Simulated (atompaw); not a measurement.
Building the PAW (atompaw) potential for Zn (Z = 30) (PBE, scalar-relativistic).

- Element: Zn (Z = 30)
- Generator: atompaw 4.2.0.5
- Type: PAW
- Functional: PBE
- Relativity: scalar-relativistic
- Frozen core: [Ne]
- Valence charge: 20
- Reference configuration: 3s2 3p6 3d10 4s2 4p0
- Partial waves: 3s (bound): rc 1.15 bohr; 4s (bound): rc 1.30 bohr; 3p (bound): rc 0.85 bohr; 4p (bound, empty): rc 1.30 bohr; 3d (bound): rc 1.20 bohr; 3d channel at -0.4 Ry: rc 1.20 bohr
- Local potential: bessel scheme, radius 1.05 bohr
- Core correction: smooth core density matched at 1.10 bohr
- Augmentation charge: sinc compensation charge, radius 1.25 bohr; PAW radius 1.30 bohr; waves and projectors: custom polynom2 7 10 vanderbiltortho

Calculated quality:

```
Lowest eigenvalue of the overlap operator                : 0.62 (p channel)
Overlap eigenvalues printed by atompaw (projector basis) : 1.15, 1.26, 1.47, 135, 1.04e+06, 1.15e+06
Share of each valence orbital outside the PAW sphere     : 3s 2 %, 4s 94 %, 3p 4 %, 4p 99 %, 3d 18 %
```

A Bessel basis up to 400 Ry misses an occupied level by 1.91 Ry, so cutoffs and ghosts were not judged.

Generation and tests took about 3.8 s on one core of a shared server CPU.
